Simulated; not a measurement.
Reactions of BBrH₃NS, SMILES `NB(S)Br`.

Program: an electronic-structure code. Geometries: PBE0-D4/def2-TZVP. ΔE: electronic, gas phase. CCSD(T)/CBS adds triple-zeta CCSD(T) − MP2 to the extrapolated MP2 energy (def2 sets, frozen cores). This one scheme is used for every species. DFT in def2-TZVPP. Elements past krypton have def2 core potentials. For Br, Ge, Sn, Zr outer-core shells are correlated without core-valence functions, which leaves a few kJ/mol of doubt a bond. Scalar relativity is left out up to krypton. Each species was taken in one conformer, which may not be the lowest.

| reaction | B2PLYP (kJ/mol) | PBE0-D4 (kJ/mol) | ωB97M-V (kJ/mol) | r2SCAN-D4 (kJ/mol) | CCSD(T)/CBS(def2) (kJ/mol) |
| --- | --- | --- | --- | --- | --- |
| `NB(S)Br` + `NBO` → `NB(N)Br` + `OBS` | 11 | 12 | 11 | 11 | 12 |
| `NB(S)Br` + `[OH][Zr]([OH])([F])[SH]` → `NB(F)Br` + `[OH][Zr]([OH])([SH])[SH]` | 8 | 10 | 11 | 10 | 8 |
| `NB(S)Br` + `COB(N)OC` → `COB(N)Br` + `COB(N)S` | 0 | -1 | -1 | -1 | 0 |
| `NB(S)Br` + `[CH3][GeH]([OH])[F]` → `CB(N)Br` + `[OH][GeH]([F])[SH]` | -3 | -3 | -4 | -4 | 0 |
| `NB(S)Br` + `F[Si]Cl` → `NB(Cl)Br` + `F[Si]S` | 20 | 18 | 21 | 18 | 21 |
| `NB(S)Br` + `[SH][SnH]([SH])[SH]` → `NBBr` + `[SH][Sn]([SH])([SH])[SH]` | -17 | -12 | -13 | -12 | -17 |

Largest T1 diagnostic: 0.017, for `[OH][Zr]([OH])([SH])[SH]`.

Wall times of runs on species here: PBE0-D4/def2-TZVP vibrational analysis (16 runs), 9.5 s to 3.2 min each. They ran on 2 to 8 threads of various AMD EPYC, Arm Neoverse and Intel Xeon processors (where recorded), plus one NVIDIA H100 GPU for one of the runs. Some shared hosts and GPUs; development build.
